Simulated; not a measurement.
A nudged elastic band was laid between two geometries of C$_{2}$H$_{2}$SSi (6 atoms, charge 0, multiplicity 1).

Theory: RKS PBE/STO-3G.

```json
{"movable images": "5", "climbing image": "yes", "spring": "5.0 eV/Å²", "optimiser": "quadratic models (default)", "start path": "through a guess of the saddle point", "force threshold": "0.05 eV/Å", "iteration limit": "60", "end points": "relaxed"}
```

First end point:

```xyz
6
Properties=species:S:1:pos:R:3
C 0.206 0.196 -0.776
C 0.450 -1.078 -0.420
S 0.096 -0.457 1.251
Si -1.208 1.120 0.135
H 0.809 -2.056 -0.766
H -0.353 2.273 0.576
```

Last end point:

```xyz
6
Properties=species:S:1:pos:R:3
C 0.019 0.736 -0.325
C 0.351 -0.564 -0.188
S -0.604 -1.238 1.231
Si -1.245 0.840 1.141
H 1.057 -1.196 -0.771
H 0.422 1.421 -1.089
```

Q: Which bonds break or form, and what moves?

A: Bonds broken: Si4–H6. Bonds formed: C1–H6.

Q: What energy profile does the band end with?

A: It converged. The highest image is number 4 of 0 to 6, 1.83 eV above the first end and 4.02 eV above the last; the last end lies 2.19 eV below the first. Neighbouring images differ by up to 2.2 eV, so the band resolves the path poorly. A vibrational analysis at the climbing image gives one clearly imaginary mode, 1256i cm⁻¹: a first-order saddle point. The orbitals stay closed-shell, which can raise the energy where a bond breaks towards radicals; this wasn't checked here. Limits of this set-up: minimal basis.

```csv
image,path coordinate (Å),energy (eV),Si4–H6 (Å),C1–H6 (Å)
0,0.00,0.00,1.50,2.54
1,0.54,0.12,1.50,2.37
2,1.08,0.26,1.50,2.30
3,1.62,0.69,1.53,1.95
4,2.16,1.83,1.77,1.38
5,3.01,-0.35,2.40,1.10
6,3.86,-2.19,2.84,1.10
```

Q: What is the geometry of the highest image?

A: 
```xyz
6
Properties=species:S:1:pos:R:3
C -0.294 0.284 -0.544
C 0.193 -1.017 -0.560
S -0.188 -0.628 1.287
Si -1.277 1.265 0.665
H 1.239 -1.329 -0.769
H 0.327 1.424 -0.079
```

The run took 81 s on 1 thread of Intel(R) Xeon(R) Platinum 8259CL CPU @ 2.50GHz (Skylake/Cascade Lake), on a shared host, peak memory 0.1 GiB.
